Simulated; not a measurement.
Coulomb parameter of the 5f shell of the berkelium ion Bk3+ in the model configuration [Rn] 5f6 7p2, as a second difference U = [E(n + 0.5) + E(n - 0.5) - 2 E(n)] / (0.5)^2 with all orbitals relaxed. "Bare": the charge of the atom changes with n. "Screened": the 7p shell takes up the change at fixed total charge, which measures U(5f,5f) + U(7p,7p) - 2 U(5f,7p). Calculated with a radial shooting solver on a logarithmic mesh with Libxc functionals: scalar-relativistic Kohn-Sham, r2SCAN, spin-unpolarised, spherical densities, finite nucleus; meta-GGA in the generalised Kohn-Sham scheme; Fermi nuclear charge, rms radius 5.82 fm (estimated from 0.836 A^(1/3) + 0.57 fm).

case	configuration	E - E(n) (eV)
start	[Rn] 5f6 7p2	0.000
bare +0.5	[Rn] 5f6.5 7p2	-21.949
bare -0.5	[Rn] 5f5.5 7p2	25.966
screened +0.5	[Rn] 5f6.5 7p1.5	-12.672
screened -0.5	[Rn] 5f5.5 7p2.5	14.255

U(bare) = 16.066 eV, U(screened by 7p) = 6.335 eV, against the Slater integral F0(5f,5f) = 22.855 eV with frozen orbitals.

Cost: 5 timed runs behind this took 0.23 to 0.26 s of wall time each (median 0.24 s), on one thread (processor not recorded).
